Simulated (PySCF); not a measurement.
Cost against size for one kind of job: GIAO PBE0/pcSseg-1 NMR shielding, non-relativistic, gas phase (PySCF); work: shieldings, charges and field gradients. Hardware: an Arm Neoverse V1 with one thread (shared host). Other jobs ran on the host; a repeat could differ by tens of per cent or more.

```csv
species (SMILES),atoms,electrons,basis functions,SCF cycles,wall time
CBP,9,32,88,12,4.8 s
N#CCC[O-],9,38,105,16,6.5 s
COBOC,12,40,120,12,7.8 s
CCB(O)O,12,40,120,12,?
C[O][Ge@@H]([F])[GeH3],12,94,168,12,23 s
C#CC[Si@](C)([SeH])C#N,15,92,202,12,56 s
COC(F)(OC)OC(F)F,17,82,205,14,36 s
CCC(C)(C)[PH2+]C,23,66,206,12,46 s
CC[C@@H](C)[PH+](C)C,23,66,206,12,37 s
CC[PH+](CC)CC,23,66,206,11,34 s
C[S][GeH]([AsH2])[S]C,15,118,209,12,41 s
CC(C)C[Si@@H](Cl)CC#N,21,86,227,14,58 s
C=C[CH2][Al@H-]([NH3+])[C](=C)BC,24,76,235,14,1.8 min
```

Problem. Estimate the withheld figures.

Solution. `CCB(O)O`: 8.0 s.

Problem. With all rows, how does the wall time grow with the number of basis functions N?

Solution. A straight line through log(time) against log(N) has slope 2.9 between N = 88 and 235, and the rows scatter about it by a factor of about 1.3 (standard error of the fit). This is a fit to these rows, whose iteration counts differ, not the method's formal scaling.

Problem. Which species took longest, and how many times the shortest run?

Solution. `C=C[CH2][Al@H-]([NH3+])[C](=C)BC`, at 1.8 min: about 22 times the shortest (4.8 s).
